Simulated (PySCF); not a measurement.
# A parent and its derivatives

Level of theory: TDDFT CAM-B3LYP/def2-SVPD, vertical, gas phase, core orbitals frozen in the response, def2 core potentials past Kr (PySCF). Geometries: PBE0-D3(BJ)/def2-SVP; one conformer of each isolated species. Triplets are in the Tamm–Dancoff approximation. 'Strongest' means the level of largest summed f among the lowest 10 singlets; it needn't be the same kind of state in each. Atoms past krypton carry core potentials; spin–orbit coupling is left out.

Parent: `[O+]#[C-]->[Ag][Cl]` (Ag(CO)Cl), with lowest singlet excitation energy 4.67 eV, HOMO energy -9.01 eV, HOMO–LUMO gap 7.32 eV, energy of the strongest computed level 5.22 eV, oscillator strength of the strongest level 0.18. Its spectrum: 4.67 eV (f 0.000); 4.71 eV (f 0.000 summed over 2 states); 4.92 eV (f 0.059 summed over 2 states); 5.22 eV (f 0.184); 6.13 eV (f 0.093 summed over 2 states).

Shifts from the parent:

```tsv
change	SMILES	Δ S1 (eV)	Δ HOMO (eV)	Δ gap (eV)	Δ strongest (eV)	Δ f (strongest)
anion: Cl to Br	[O+]#[C-]->[Ag][Br]	-0.36	+0.49	-0.49	-0.42	-0.01
anion: Cl to SMe	C[S][Ag]<-[C-]#[O+]	-1.69	+2.00	-1.80	-1.77	-0.08
anion: Cl to H	[H][Ag]<-[C-]#[O+]	-0.92	+0.95	-0.56	-1.46	-0.11
anion: Cl to SeMe	C[Se][Ag]<-[C-]#[O+]	-1.87	+2.25	-2.05	-1.95	-0.08
anion: Cl to CF3	[O+]#[C-]->[Ag][C](F)(F)F	-0.81	+0.45	-0.57	-1.35	-0.13
anion: Cl to I	[O+]#[C-]->[Ag][I]	-0.82	+1.11	-1.11	-0.94	-0.01
anion: Cl to CN	N#[C][Ag]<-[C-]#[O+]	+0.15	-0.88	+0.56	+0.66	+0.02
anion: Cl to OH	[O+]#[C-]->[Ag][OH]	-0.47	+0.54	-0.20	+1.11	-0.03
```

**Question.** Predict the same shifts for this change: anion: Cl to SiH3 (`[O+]#[C-]->[Ag][SiH3]`).

**Answer.** Δ lowest singlet excitation energy -1.19 eV, Δ HOMO energy +1.37 eV, Δ HOMO–LUMO gap -1.13 eV, Δ energy of the strongest computed level +0.59 eV, Δ oscillator strength of the strongest level -0.09. Spectrum: 356 nm (f 0.054 summed over 2 states); 216 nm (f 0.068); 215 nm (f 0.012); 214 nm (f 0.096); 207 nm (f 0.035 summed over 2 states). S1 falls most with anion: Cl to SeMe (-1.87 eV), and it rises most with anion: Cl to CN (+0.15 eV). S1 is simply the lowest singlet of each species and needn't be the same kind of state throughout. Over these 9 changes the shifts of S1 and of the HOMO–LUMO gap correlate with r = 0.96.

Lowest levels of each derivative:
- `[O+]#[C-]->[Ag][SiH3]`: 3.48 eV (f 0.054 summed over 2 states); 5.75 eV (f 0.068); 5.77 eV (f 0.012)
- `[O+]#[C-]->[Ag][Br]`: 4.32 eV (f 0.000); 4.36 eV (f 0.000 summed over 2 states); 4.80 eV (f 0.174)
- `C[S][Ag]<-[C-]#[O+]`: 2.99 eV (f 0.000); 3.44 eV (f 0.100); 3.82 eV (f 0.029)
- `[H][Ag]<-[C-]#[O+]`: 3.76 eV (f 0.077 summed over 2 states); 6.00 eV (f 0.000 summed over 2 states); 6.08 eV (f 0.005 summed over 2 states)
- `C[Se][Ag]<-[C-]#[O+]`: 2.80 eV (f 0.000); 3.27 eV (f 0.106); 3.76 eV (f 0.021)
- `[O+]#[C-]->[Ag][C](F)(F)F`: 3.87 eV (f 0.056 summed over 2 states); 6.28 eV (f 0.000 summed over 2 states); 6.31 eV (f 0.000 summed over 2 states)
- `[O+]#[C-]->[Ag][I]`: 3.86 eV (f 0.000); 3.89 eV (f 0.000 summed over 2 states); 4.28 eV (f 0.174)
- `N#[C][Ag]<-[C-]#[O+]`: 4.82 eV (f 0.071 summed over 2 states); 5.30 eV (f 0.000); 5.35 eV (f 0.000 summed over 2 states)
- `[O+]#[C-]->[Ag][OH]`: 4.20 eV (f 0.000); 4.38 eV (f 0.025); 4.41 eV (f 0.024)

Run times: 10 timed runs behind this (TDDFT CAM-B3LYP/def2-SVPD; inputs of 4 to 8 atoms) took 8.2 s to 1.8 min of wall time each (median 42 s), on one thread (processor not recorded).
